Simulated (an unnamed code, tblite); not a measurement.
Spin states of Fe(mmp)2 (C10H22FeO4), formally d⁶, each relaxed with r2SCAN-D4/def2-SVP in the unnamed code. Electronic energies in the gas phase.

The xTB rows come from tblite. LC-ωPBE has ω = 0.4 bohr⁻¹. HSE06 is defined as in plane-wave codes, on full-range PBE exchange. Single mean-field runs in def2-TZVP are fitted with def2-universal-jkfit.

Singlet geometry (C2 within 0.1 Å):

Cartesian coordinates in Å:
```
Fe 0.056 -0.017 0.023
O -0.628 -1.658 0.222
C -0.571 -2.501 -0.908
C -1.878 -2.360 -1.694
C -0.355 -3.942 -0.448
C 0.622 -2.042 -1.757
O 0.551 -0.609 -1.785
C 1.625 0.034 -2.456
H -2.725 -2.554 -1.020
H -1.972 -1.331 -2.075
H -1.928 -3.063 -2.542
H -1.219 -4.267 0.152
H 0.542 -4.001 0.188
H -0.239 -4.636 -1.297
H 0.595 -2.426 -2.794
H 1.574 -2.345 -1.279
H 1.470 1.111 -2.316
H 1.611 -0.238 -3.525
H 2.594 -0.257 -2.010
O 0.601 1.667 -0.233
C 0.314 2.582 0.801
C -1.021 3.268 0.494
C 1.449 3.600 0.901
C 0.219 1.778 2.105
O -0.546 0.608 1.786
C -0.684 -0.329 2.846
H -0.973 3.712 -0.511
H -1.831 2.523 0.501
H -1.256 4.060 1.224
H 1.503 4.178 -0.034
H 2.409 3.076 1.034
H 1.304 4.302 1.738
H -0.282 2.328 2.924
H 1.229 1.467 2.440
H -1.213 -1.191 2.422
H -1.255 0.126 3.673
H 0.308 -0.652 3.211
```

Triplet geometry (C2 within 0.1 Å):

| atom | x (Å) | y (Å) | z (Å) |
| --- | --- | --- | --- |
| Fe1 | 0.0535 | -0.0039 | -0.0214 |
| O2 | 0.5019 | 1.6293 | 0.7040 |
| C3 | 0.8235 | 1.5897 | 2.0677 |
| C4 | -0.4544 | 1.7189 | 2.9098 |
| C5 | 1.8042 | 2.7178 | 2.3911 |
| C6 | 1.4957 | 0.2358 | 2.3466 |
| O7 | 0.7084 | -0.7394 | 1.6296 |
| C8 | 1.1038 | -2.1018 | 1.7656 |
| H9 | -0.9907 | 2.6289 | 2.6008 |
| H10 | -1.1158 | 0.8572 | 2.7256 |
| H11 | -0.2436 | 1.7792 | 3.9914 |
| H12 | 1.3148 | 3.6845 | 2.1965 |
| H13 | 2.6840 | 2.6458 | 1.7324 |
| H14 | 2.1361 | 2.7005 | 3.4428 |
| H15 | 1.5122 | -0.0397 | 3.4178 |
| H16 | 2.5267 | 0.2141 | 1.9438 |
| H17 | 0.4833 | -2.6640 | 1.0553 |
| H18 | 0.9357 | -2.4321 | 2.8052 |
| H19 | 2.1712 | -2.2159 | 1.5050 |
| O20 | -0.3299 | -1.6419 | -0.7729 |
| C21 | -1.0328 | -1.5743 | -1.9837 |
| C22 | -2.5419 | -1.4995 | -1.7082 |
| C23 | -0.6957 | -2.7990 | -2.8357 |
| C24 | -0.5740 | -0.3033 | -2.7162 |
| O25 | -0.5214 | 0.7257 | -1.7046 |
| C26 | -0.1611 | 2.0328 | -2.1436 |
| H27 | -2.8271 | -2.3494 | -1.0698 |
| H28 | -2.7799 | -0.5719 | -1.1634 |
| H29 | -3.1427 | -1.5313 | -2.6334 |
| H30 | -1.0332 | -3.7051 | -2.3094 |
| H31 | 0.3954 | -2.8713 | -2.9673 |
| H32 | -1.1796 | -2.7705 | -3.8264 |
| H33 | -1.2643 | 0.0215 | -3.5172 |
| H34 | 0.4428 | -0.4316 | -3.1347 |
| H35 | -0.0457 | 2.6320 | -1.2308 |
| H36 | -0.9549 | 2.4335 | -2.7975 |
| H37 | 0.7956 | 1.9987 | -2.6948 |

Quintet geometry (C2 within 0.1 Å):

```xyz
37

Fe    0.129    0.376    0.317
O     1.569   -0.657    0.866
C     1.368   -1.629    1.849
C     1.526   -0.999    3.241
C     2.365   -2.772    1.655
C    -0.065   -2.186    1.689
O    -0.927   -1.055    1.539
C    -2.289   -1.343    1.275
H     2.508   -0.507    3.301
H     0.749   -0.234    3.399
H     1.452   -1.746    4.050
H     3.388   -2.388    1.792
H     2.286   -3.164    0.628
H     2.202   -3.597    2.368
H    -0.389   -2.788    2.560
H    -0.129   -2.809    0.775
H    -2.763   -0.386    1.018
H    -2.770   -1.793    2.162
H    -2.384   -2.037    0.419
O    -1.339    1.326   -0.303
C    -1.218    2.064   -1.483
C    -0.679    3.466   -1.166
C    -2.579    2.151   -2.177
C    -0.231    1.324   -2.414
O     0.897    0.970   -1.611
C     1.892    0.186   -2.249
H    -1.329    3.937   -0.414
H     0.336    3.392   -0.742
H    -0.639    4.112   -2.059
H    -3.281    2.699   -1.531
H    -2.982    1.138   -2.333
H    -2.521    2.668   -3.150
H     0.100    1.947   -3.267
H    -0.699    0.398   -2.804
H     2.583   -0.138   -1.460
H     2.422    0.780   -3.015
H     1.442   -0.705   -2.726
```

Only these spin states were relaxed.

```json
{"level": "GFN2-xTB", "triplet − singlet (kJ/mol)": "18.5", "quintet − singlet (kJ/mol)": "207.3", "lowest of these": "singlet", "remarks": "–"}
{"level": "PBE-D4/def2-TZVP", "triplet − singlet (kJ/mol)": "-79.9", "quintet − singlet (kJ/mol)": "-91.9", "lowest of these": "quintet", "remarks": "restricted singlet, untested (singlet)"}
{"level": "BLYP-D4/def2-TZVP", "triplet − singlet (kJ/mol)": "-72.0", "quintet − singlet (kJ/mol)": "-76.2", "lowest of these": "quintet", "remarks": "restricted singlet, untested (singlet)"}
{"level": "r2SCAN-D4/def2-TZVP", "triplet − singlet (kJ/mol)": "-104.9", "quintet − singlet (kJ/mol)": "-142.5", "lowest of these": "quintet", "remarks": "restricted singlet, untested (singlet)"}
```

Estimate the rows for GFN1-xTB, PBE0-D4/def2-TZVP, HSE06-D4/def2-TZVP, LC-ωPBE/def2-TZVP.


```tsv
level	triplet − singlet (kJ/mol)	quintet − singlet (kJ/mol)	lowest of these	remarks
GFN1-xTB	36.7	205.5	singlet	–
PBE0-D4/def2-TZVP	-122.4	-182.4	quintet	restricted singlet, untested (singlet)
HSE06-D4/def2-TZVP	-122.9	-184.2	quintet	restricted singlet, untested (singlet)
LC-ωPBE/def2-TZVP	-115.9	-158.4	quintet	restricted singlet, untested (singlet)
```

The xTB methods have no term that favours high spin, so they put low spin too low.

How do the metal–ligand distances follow the spin state?


```csv
state,donor atoms,mean metal–ligand distance (Å),range (Å),Mulliken spin on the metal (PBE0)
singlet,4,1.877,1.79–1.97,0
triplet,4,1.882,1.84–1.92,2.01
quintet,4,2.007,1.85–2.16,3.80
```

⟨S²⟩ at PBE0-D4/def2-TZVP: singlet 0.00 (pure 0.00), triplet 2.03 (pure 2.00).

Cost: timed runs behind this (inputs of 37 atoms), wall time on 2 threads of AMD EPYC 7R13, plus one NVIDIA H100 GPU. Of these: PBE-D4/def2-TZVP single point in the unnamed code (3 runs), 8.5 to 21 s each on one NVIDIA H100 GPU, with 2 threads; PBE0-D4/def2-TZVP single point in the unnamed code (3 runs), 9.5 to 21 s each on one NVIDIA H100 GPU, with 2 threads; r2SCAN-D4/def2-TZVP single point in the unnamed code (3 runs), 8.5 to 23 s each on one NVIDIA H100 GPU, with 2 threads; LC-wPBE/def2-TZVP single point in the unnamed code (3 runs), 14 to 16 s each on one NVIDIA H100 GPU, with 2 threads; r2SCAN-D4/def2-SVP relaxation in the unnamed code (3 runs), 40 s to 3.5 min each on one NVIDIA H100 GPU, with 2 threads. The times give a sense of scale, and aren't a controlled comparison. The hosts and some GPUs were shared, and the unnamed code was a development build.
